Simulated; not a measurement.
`CC(F)C[SiH3]` + `COB(O)O` → `OB(O)O[SiH3]` + `CCC(C)F`  (formal exchange of groups at the Si–C bond)

Isolated molecules relaxed with PBE0-D4/def2-TZVP; ΔE leaves out vibrations. CCSD(T)/CBS is the MP2 limit (def2-TZVPP, def2-QZVPP) plus CCSD(T) − MP2 in def2-TZVPP, frozen cores. Functionals use def2-TZVPP. Each species was taken in one conformer, which may not be the lowest.

Task: Is it downhill or uphill in electronic energy at CCSD(T)/CBS, and by how much? (Best estimate.)

Result: Computed: Downhill: ΔE = -36.9 kcal/mol.

Task: What do these levels give: LDA (SPW92), revPBE-D4, BLYP-D4, B97M-V, r2SCAN0-D4, revPBE, r2SCANh, LC-ωPBE, CCSD/def2-SVP, CCSD(T)/def2-SVP, SCS-MP2/def2-TZVPP, MP2/def2-QZVPP? (An estimate is asked.)

Result: The calculation gave: LDA (SPW92) -33.1, revPBE-D4 -32.4, BLYP-D4 -34.1, B97M-V -36.6, r2SCAN0-D4 -36.5, revPBE -32.7, r2SCANh -36.1, LC-ωPBE -35.2, CCSD/def2-SVP -34.1, CCSD(T)/def2-SVP -33.7, SCS-MP2/def2-TZVPP -37.7, MP2/def2-QZVPP -38.3 kcal/mol.

Largest T1 diagnostic among the species: 0.012.

At CCSD(T), def2-SVP lies +3.3 kcal/mol from the extrapolated value and def2-TZVPP +0.5 kcal/mol. In def2-TZVPP, CCSD(T) changes the Hartree–Fock value by +2.9 kcal/mol (the triples alone add +0.6 kcal/mol) and MP2 changes it by +1.5 kcal/mol. Leaving LDA and LC-ωPBE aside and taking each functional with its dispersion term where it has one, the values, not all of them listed here, spread over 5.0 kcal/mol, from BHLYP-D4 to revPBE-D4.

Wall times of runs on species here (10 to 14 atoms): revPBE-D4/def2-TZVPP single point (4 runs), 1.2 to 2.5 s each; PBE0-D4/def2-TZVPP single point (4 runs), 1.5 to 3.6 s each; B97M-V/def2-TZVPP single point (4 runs), 5.5 to 11 s each; CCSD(T)/def2-TZVPP single point (4 runs), 78 s to 5.3 min each. They ran on 4 threads of various Arm Neoverse and Intel Xeon processors (where recorded). Some hosts were shared, so the times are rough. The program was a development build.
